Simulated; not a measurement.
The numbers below are computed, except where a source is named.
All-electron atom: Db2+ in [Rn] 5f14 6d1.75 7s1.25 (fractional occupations, a model configuration). Code: a radial shooting solver on a logarithmic mesh with Libxc functionals. Model: scalar-relativistic Kohn-Sham, BLYP, spin-unpolarised, spherical densities, finite nucleus; Fermi nuclear charge, rms radius 5.96 fm (estimated from 0.836 A^(1/3) + 0.57 fm).

Unscreened Slater integrals over Kohn-Sham orbitals (eV). Empty in this configuration: 7p.

| integral | value |
|---|---|
| F0(6d,6d) | 11.397 |
| F2(6d,6d) | 6.0249 |
| F4(6d,6d) | 3.9956 |
| F0(6d,7s) | 9.7726 |
| G2(6d,7s) | 3.7967 |
| F0(6d,5f) | 14.334 |
| F2(6d,5f) | 4.1429 |
| F4(6d,5f) | 2.0609 |
| G1(6d,5f) | 1.7715 |
| G3(6d,5f) | 1.4388 |
| G5(6d,5f) | 1.1159 |
| F0(6d,6p) | 13.384 |
| F2(6d,6p) | 6.2871 |
| G1(6d,6p) | 6.8356 |
| G3(6d,6p) | 4.2760 |
| F0(6d,7p) | 7.8378 |
| F2(6d,7p) | 3.1008 |
| G1(6d,7p) | 1.8709 |
| G3(6d,7p) | 1.4276 |
| F0(7s,7s) | 8.8852 |
| F0(7s,5f) | 11.255 |
| G3(7s,5f) | 0.56390 |
| F0(7s,6p) | 10.736 |
| G1(7s,6p) | 1.2689 |
| F0(7s,7p) | 7.4389 |
| G1(7s,7p) | 4.0091 |
| F0(5f,5f) | 27.540 |
| F2(5f,5f) | 13.799 |
| F4(5f,5f) | 9.0840 |
| F6(5f,5f) | 6.7019 |
| F0(5f,6p) | 20.273 |
| F2(5f,6p) | 8.4295 |
| G2(5f,6p) | 4.7827 |
| G4(5f,6p) | 3.6412 |
| F0(5f,7p) | 8.5910 |
| F2(5f,7p) | 1.3244 |
| G2(5f,7p) | 0.34000 |
| G4(5f,7p) | 0.30409 |
| F0(6p,6p) | 17.461 |
| F2(6p,6p) | 9.5567 |
| F0(6p,7p) | 8.3004 |
| F2(6p,7p) | 2.0750 |
| G0(6p,7p) | 0.36617 |
| G2(6p,7p) | 0.51149 |
| F0(7p,7p) | 6.6398 |
| F2(7p,7p) | 3.6792 |

Derived for the open shells (J is the average intra-shell exchange parameter used in DFT+U). 6d: Racah B = F2/49 - 5 F4/441 = 0.07766 eV, C = 35 F4/441 = 0.3171 eV, C/B = 4.08, F4/F2 = 0.663, J = (F2 + F4)/14 = 0.7157 eV.

Timing: the run behind this took 0.2 s of wall time on one thread (processor not recorded).
